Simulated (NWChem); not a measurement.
System: AlH₂SCl₂F; SMILES of its parts S.[F][Al]([Cl])[Cl]

Parts of the log:

```
             Northwest Computational Chemistry Package (NWChem) 7.3.0
             --------------------------------------------------------

 C1  symmetry detected

                             Geometry "geometry" -> ""
                             -------------------------

 Output coordinates in angstroms (scale by  1.889725989 to convert to a.u.)

  No.       Tag          Charge          X              Y              Z
 ---- ---------------- ---------- -------------- -------------- --------------
    1 Al                  13.0000     0.23643334    -0.32958185     0.37962457
    2 F                    9.0000    -0.05209917     0.08413601     1.95899496
    3 Cl                  17.0000     1.94512034     0.45084682    -0.43729546
    4 Cl                  17.0000    -0.66884172    -1.96268281    -0.42589015
    5 S                   16.0000    -1.42346059     1.57310978    -0.38874292
    6 H                    1.0000    -0.52978238     2.48878786    -0.01664577
    7 H                    1.0000    -0.99632565     1.57000750    -1.65538617

 Effective nuclear repulsion energy (a.u.)     422.7228634718

                                Z-matrix (autoz)
                                --------

 Units are Angstrom for bonds and degrees for angles

      Type          Name      I     J     K     L     M      Value
      ----------- --------  ----- ----- ----- ----- ----- ----------
    1 Stretch                  1     2                       1.65796
    2 Stretch                  1     3                       2.04842
    3 Stretch                  1     4                       2.03357
    4 Stretch                  1     5                       2.63929
    5 Stretch                  5     6                       1.33251
    6 Stretch                  5     7                       1.33673
    7 Bend                     1     5     6                89.55906
    8 Bend                     1     5     7                94.19936
    9 Bend                     2     1     3               115.46733
   10 Bend                     2     1     4               120.01694
   11 Bend                     2     1     5                89.31160
   12 Bend                     3     1     4               121.28708
   13 Bend                     3     1     5                97.69195
   14 Bend                     4     1     5               100.58257
   15 Bend                     6     5     7                92.97465
   16 Torsion                  2     1     5     6          71.28303
   17 Torsion                  2     1     5     7         164.23336
   18 Torsion                  3     1     5     6         -44.33117
   19 Torsion                  3     1     5     7          48.61916
   20 Torsion                  4     1     5     6        -168.27245
   21 Torsion                  4     1     5     7         -75.32211

                           NWChem Geometry Optimization
                           ----------------------------

 maximum gradient threshold         (gmax) =   0.000450
 rms gradient threshold             (grms) =   0.000300
 maximum cartesian step threshold   (xmax) =   0.001800
 rms cartesian step threshold       (xrms) =   0.001200
 fixed trust radius                (trust) =   0.300000
 source of zmatrix                         =   autoz

          -------------------
          Energy Minimization
          -------------------

 Using diagonal initial Hessian
 Scaling for Hessian diagonals: bonds = 1.00  angles = 0.25  torsions = 0.10

          --------
          Step   0

                                 NWChem DFT Module
                                 -----------------

 Summary of "ao basis" -> "ao basis" (spherical)
 ------------------------------------------------------------------------------
       Tag                 Description            Shells   Functions and Types
 ---------------- ------------------------------  ------  ---------------------
 Al                         def2-svp                 8       18   4s3p1d
 F                          def2-svp                 6       14   3s2p1d
 Cl                         def2-svp                 8       18   4s3p1d
 S                          def2-svp                 8       18   4s3p1d
 H                          def2-svp                 3        5   2s1p

[...]

      ----------------------
      Optimization converged
      ----------------------

  Step       Energy      Delta E   Gmax     Grms     Xrms     Xmax
  ---- ---------------- -------- -------- -------- -------- --------
@    9   -1661.08382817 -1.2D-07  0.00002  0.00001  0.00074  0.00164
                                     ok       ok       ok       ok

                                Z-matrix (autoz)
                                --------

 Units are Angstrom for bonds and degrees for angles

      Type          Name      I     J     K     L     M      Value     Gradient
      ----------- --------  ----- ----- ----- ----- ----- ---------- ----------
    1 Stretch                  1     2                       1.66502   -0.00001
    2 Stretch                  1     3                       2.10837    0.00001
    3 Stretch                  1     4                       2.10118    0.00002
    4 Stretch                  1     5                       2.49319    0.00000
    5 Stretch                  5     6                       1.35350   -0.00000
    6 Stretch                  5     7                       1.35285   -0.00000
    7 Bend                     1     5     6                96.25504   -0.00000
    8 Bend                     1     5     7                96.44863    0.00000
    9 Bend                     2     1     3               116.37455   -0.00001
   10 Bend                     2     1     4               118.47283    0.00000
   11 Bend                     2     1     5                96.61665   -0.00000
   12 Bend                     3     1     4               118.17975    0.00001
   13 Bend                     3     1     5               100.30574    0.00001
   14 Bend                     4     1     5                99.61425    0.00000
   15 Bend                     6     5     7                93.06257    0.00000
   16 Torsion                  2     1     5     6          69.75005   -0.00001
   17 Torsion                  2     1     5     7         163.56172   -0.00001
   18 Torsion                  3     1     5     6         -48.65109    0.00000
   19 Torsion                  3     1     5     7          45.16058    0.00001
   20 Torsion                  4     1     5     6        -169.82395   -0.00001
   21 Torsion                  4     1     5     7         -76.01228   -0.00000

                         Geometry "geometry" -> "geometry"
                         ---------------------------------

 Output coordinates in angstroms (scale by  1.889725989 to convert to a.u.)

[...]

 Rotational Constants
 --------------------
 A=   0.053182 cm-1  (  0.076515 K)
 B=   0.050420 cm-1  (  0.072541 K)
 C=   0.038076 cm-1  (  0.054782 K)

 Temperature                      =   298.15K
 frequency scaling parameter      =   1.0000

 Zero-Point correction to Energy  =   15.156 kcal/mol  (  0.024153 au)
 Thermal correction to Energy     =   20.397 kcal/mol  (  0.032505 au)
 Thermal correction to Enthalpy   =   20.989 kcal/mol  (  0.033449 au)

 Total Entropy                    =   94.294 cal/mol-K
   - Translational                =   40.906 cal/mol-K (mol. weight = 149.9054)
   - Rotational                   =   29.135 cal/mol-K (symmetry #  =        1)
   - Vibrational                  =   24.253 cal/mol-K

 Cv (constant volume heat capacity) =   24.706 cal/mol-K
   - Translational                  =    2.979 cal/mol-K
   - Rotational                     =    2.979 cal/mol-K
   - Vibrational                    =   18.747 cal/mol-K

[normal modes left out]

 ----------------------------------------------------------------------------
 Normal Eigenvalue ||           Projected Infra Red Intensities
  Mode   [cm**-1]  || [atomic units] [(debye/angs)**2] [(KM/mol)] [arbitrary]
 ------ ---------- || -------------- ----------------- ---------- -----------
    1       -0.000 ||    0.001326           0.031         1.293       0.456
    2        0.000 ||    0.001074           0.025         1.047       0.369
    3        0.000 ||    0.000074           0.002         0.072       0.025
    4        0.000 ||    0.000351           0.008         0.342       0.121
    5        0.000 ||    0.001083           0.025         1.056       0.372
    6        0.000 ||    0.002129           0.049         2.075       0.732
    7       30.479 ||    0.020620           0.476        20.102       7.088
    8       87.683 ||    0.002940           0.068         2.866       1.011
    9       96.544 ||    0.002296           0.053         2.238       0.789
   10      151.237 ||    0.005332           0.123         5.198       1.833
   11      183.232 ||    0.017602           0.406        17.159       6.050
   12      201.079 ||    0.018213           0.420        17.755       6.260
   13      296.308 ||    0.106171           2.449       103.501      36.495
   14      431.337 ||    0.030323           0.700        29.560      10.423
   15      486.279 ||    0.061584           1.421        60.035      21.169
   16      546.397 ||    0.013535           0.312        13.195       4.653
   17      617.420 ||    0.181049           4.177       176.496      62.233
   18      877.991 ||    0.114649           2.645       111.766      39.409
   19     1174.221 ||    0.000855           0.020         0.834       0.294
   20     2702.291 ||    0.014896           0.344        14.522       5.120
   21     2724.455 ||    0.014833           0.342        14.460       5.098
 ----------------------------------------------------------------------------
```

Level: PBE0/def2-SVP. 

Which NWChem input produces such a log?

This is not unique; one that fits is the input that was run:
```
start job
memory heap 200 mb stack 900 mb global 1100 mb
geometry units angstroms
  Al     0.483906     0.114431    -0.108564
  F      1.389006    -1.036569    -0.886264
  Cl     0.622906     0.111631     1.935136
  Cl    -0.162694     1.755331    -1.120864
  S     -1.630694    -1.450569    -0.320964
  H     -1.104394    -2.268069     0.590236
  H     -2.341394    -0.779069     0.590536
end
basis spherical
  * library def2-svp
end
dft
  xc pbe0
  iterations 150
end
driver
  maxiter 120
end
task dft optimize
task dft freq
```
